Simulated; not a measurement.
Ideal-gas functions of BH3O2Si, SMILES `OB1O[SiH2]1` at 298.15 K and 1 bar, from a frequency run at PBE0-D4/def2-TZVP.

Molar mass 73.92 g/mol, point group Cs (symmetry number 1), electronic degeneracy 1, moments of inertia 24.826, 127.448, 146.337 u Å². Harmonic wavenumbers (cm⁻¹, unscaled): 315, 328, 500, 569, 575, 638, 671, 748, 954, 979, 1183, 1575, 2230, 2243, 3912.

Use S(trans) = R[1.5 ln M + 2.5 ln T − 1.1517]; rotational temperatures θ = 24.2544 K / I; S(rot) = R[ln(√π/σ · √(T³/θAθBθC)) + 1.5]; for each mode x = 1.438777 ν̃/T, S = R[x/(eˣ − 1) − ln(1 − e⁻ˣ)] and H = RT x/(eˣ − 1); 1 cm⁻¹ = 0.0119627 kJ/mol; R = 8.31446 J/(mol·K).

Question: By hand: the entropy, in J/(mol·K).

Answer: Translation 162.5. Rotation: θ = 0.977, 0.1903, 0.1657 K, giving 102.8. Vibration, mode by mode: 5.59, 5.31, 2.75, 2.12, 2.07, 1.63, 1.43, 1.06, 0.47, 0.43, 0.19, 0.04, 0.00, 0.00, 0.00, in all 23.1. Electronic 0.0. Sum 288.4 J/(mol·K).

Question: By hand: H − E and G − E in kJ/mol, counted from the electronic energy.

Answer: Zero-point energy ½ × 17420 × 0.0119627 = 104.2; thermal vibration 4.8; translation, rotation and pV give 4 RT = 9.9. H − E = 118.9 kJ/mol, and G − E = 118.9 − 298.15 × 288.4/1000 = 32.9 kJ/mol.

Vibration gives 8 % of the entropy. The sum counts one conformer and one mirror image; others add a mixing term.

Wall times of runs on this molecule (7 atoms): PBE0-D4/def2-TZVP relaxation, 24 s; PBE0-D4/def2-TZVP vibrational analysis, 73 s. They ran on 2 threads of Arm Neoverse V1. The hosts were shared, so the times are rough. The program was a development build.
